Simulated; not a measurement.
Values are calculated unless marked as measured or tabulated.
Zr2+, 38 electrons, occupied as [Ar] 3d10 4s1.75 4p6 4d2 4f0.25 (fractional occupations, a model configuration).

Level of theory: scalar-relativistic Kohn-Sham, revPBE, spin-polarised, spherical densities, finite nucleus; open shells are filled with parallel spins first (spin-orbit coupling, left out, can overturn this in heavy ions); Fermi nuclear charge, rms radius 4.2694 fm (a radial shooting solver on a logarithmic mesh with Libxc functionals).

Energy parts (hartree):
| part | energy |
|---|---|
| total | -3597.38736 |
| kinetic | 3698.85700 |
| electron-nucleus | -8637.96903 |
| Hartree | 1455.41064 |
| exchange-correlation | -113.68597 |

Orbitals (lengths in bohr, moments of r in powers of bohr; r(90%) holds 90 % of the orbital's charge):
1s up: occ. 1; eigenvalue (hartree) -655.7320; r(90%) 0.0664; <r^4> 8.870e-06; <r> 0.03706; <1/r> 41.26
1s down: occ. 1; eigenvalue (hartree) -655.7307; r(90%) 0.0664; <r^4> 8.870e-06; <r> 0.03706; <1/r> 41.26
2s up: occ. 1; eigenvalue (hartree) -91.41612; r(90%) 0.251; <r^4> 0.001673; <r> 0.1626; <1/r> 9.251
2s down: occ. 1; eigenvalue (hartree) -91.40819; r(90%) 0.251; <r^4> 0.001673; <r> 0.1626; <1/r> 9.251
2p up: occ. 3; eigenvalue (hartree) -81.58121; r(90%) 0.231; <r^4> 0.001202; <r> 0.1417; <1/r> 9.012
2p down: occ. 3; eigenvalue (hartree) -81.57510; r(90%) 0.231; <r^4> 0.001202; <r> 0.1417; <1/r> 9.013
3s up: occ. 1; eigenvalue (hartree) -15.52222; r(90%) 0.678; <r^4> 0.09034; <r> 0.4583; <1/r> 3.141
3s down: occ. 1; eigenvalue (hartree) -15.51692; r(90%) 0.678; <r^4> 0.09026; <r> 0.4583; <1/r> 3.140
3p up: occ. 3; eigenvalue (hartree) -12.31823; r(90%) 0.700; <r^4> 0.1018; <r> 0.4620; <1/r> 2.982
3p down: occ. 3; eigenvalue (hartree) -12.31238; r(90%) 0.699; <r^4> 0.1016; <r> 0.4619; <1/r> 2.981
3d up: occ. 5; eigenvalue (hartree) -7.06386; r(90%) 0.727; <r^4> 0.1215; <r> 0.4523; <1/r> 2.740
3d down: occ. 5; eigenvalue (hartree) -7.05542; r(90%) 0.727; <r^4> 0.1208; <r> 0.4521; <1/r> 2.741
4s up: occ. 1; eigenvalue (hartree) -2.64570; r(90%) 1.76; <r^4> 4.168; <r> 1.211; <1/r> 1.116
4s down: occ. 0.75; eigenvalue (hartree) -2.59028; r(90%) 1.75; <r^4> 4.095; <r> 1.205; <1/r> 1.123
4p up: occ. 3; eigenvalue (hartree) -1.83253; r(90%) 2.01; <r^4> 6.982; <r> 1.357; <1/r> 0.9820
4p down: occ. 3; eigenvalue (hartree) -1.77079; r(90%) 2.00; <r^4> 6.900; <r> 1.350; <1/r> 0.9889
4d up: occ. 2; eigenvalue (hartree) -0.72529; r(90%) 3.01; <r^4> 35.00; <r> 1.928; <1/r> 0.6808
4d down: occ. 0; eigenvalue (hartree) -0.65927; r(90%) 3.06; <r^4> 36.96; <r> 1.949; <1/r> 0.6768
4f up: occ. 0.25; eigenvalue (hartree) -0.19349; r(90%) 9.29; <r^4> 3002; <r> 6.166; <1/r> 0.1911

The highest occupied level is 4f up at -5.265 eV. The configuration is held as typed, so some empty levels lie below it. The density falls to 0.001 e/bohr^3 at r = 3.64 bohr. Spin moment in Bohr magnetons: 2.5. The electron density at the nucleus is 7.611e+04 e/bohr^3 (large components only). The spin density at the nucleus is 23.17 e/bohr^3 (1s 0.12, 2s -0.29, 3s 0.24, 4s 23.10). Summed over all electrons, <r^2> = 39.79 bohr^2, which gives a Langevin (diamagnetic) susceptibility term of -31.5 x 10^-6 cm^3/mol.

The calculation behind this took 0.22 s of wall time on one thread (processor not recorded).
